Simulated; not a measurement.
Gas-phase electronic energies from the program, PBE0-D4/def2-TZVP geometries. CCSD(T)/CBS adds triple-zeta CCSD(T) − MP2 to the extrapolated MP2 energy (def2 sets, frozen cores). This one scheme is used for every species. Functionals use def2-TZVPP. B3LYP here is the variant with VWN-RPA as its local correlation; programs differ in this. One conformer a species, not always the lowest.

Reaction (redistribution): `CB[SiH2]SC` + `N[SiH2]F` → `CS[SiH2][SiH2]N` + `CBF`

(1) Is it downhill or uphill in electronic energy at CCSD(T)/CBS, and by how much? (An estimate is asked.)

(2) What do these levels give: PBE-D4, r2SCAN-D4, B3LYP-D4, ωB97X-V, B2PLYP, PBE, PBE0, B3LYP, HF/def2-TZVPP, SCS-MP2/def2-TZVPP, HF/def2-QZVPP, MP2/def2-QZVPP? (An estimate is asked.)

Largest T1 diagnostic among the species: 0.012.

Answers

(1) The calculation gave: Downhill: ΔE = -8.0 kJ/mol.

(2) The program gave: PBE-D4 -24.1, r2SCAN-D4 -14.3, B3LYP-D4 -15.7, ωB97X-V -12.3, B2PLYP -8.6, PBE -20.0, PBE0 -16.8, B3LYP -9.1, HF/def2-TZVPP 0.7, SCS-MP2/def2-TZVPP -5.5, HF/def2-QZVPP 2.9, MP2/def2-QZVPP -6.2 kJ/mol.

The D4 term adds −6.6 kJ/mol with B3LYP and −3.8 kJ/mol with PBE0; it sums over pairs of atoms, weighted by their polarisabilities, and B3LYP, whose exchange is more repulsive, gets the larger term. From PBE to PBE0 (25 % exact exchange), in def2-TZVPP and without D4, ΔE moves by +3.3 kJ/mol. In def2-TZVPP, CCSD(T) changes the Hartree–Fock value by −11.2 kJ/mol (the triples alone add −2.7 kJ/mol) and MP2 changes it by −9.1 kJ/mol.

Wall times of runs on species here (7 to 14 atoms): PBE0-D4/def2-TZVPP single point (4 runs), 1.7 to 4.8 s each on 2 to 4 threads, plus one NVIDIA H100 GPU for one of the runs; PBE0-D4/def2-TZVP vibrational analysis (3 runs), 43 s to 4.3 min each on 2 to 4 threads. The processor was AMD EPYC 7R13 (where recorded). Some hosts and some GPUs were shared with other jobs. The program was a development build.
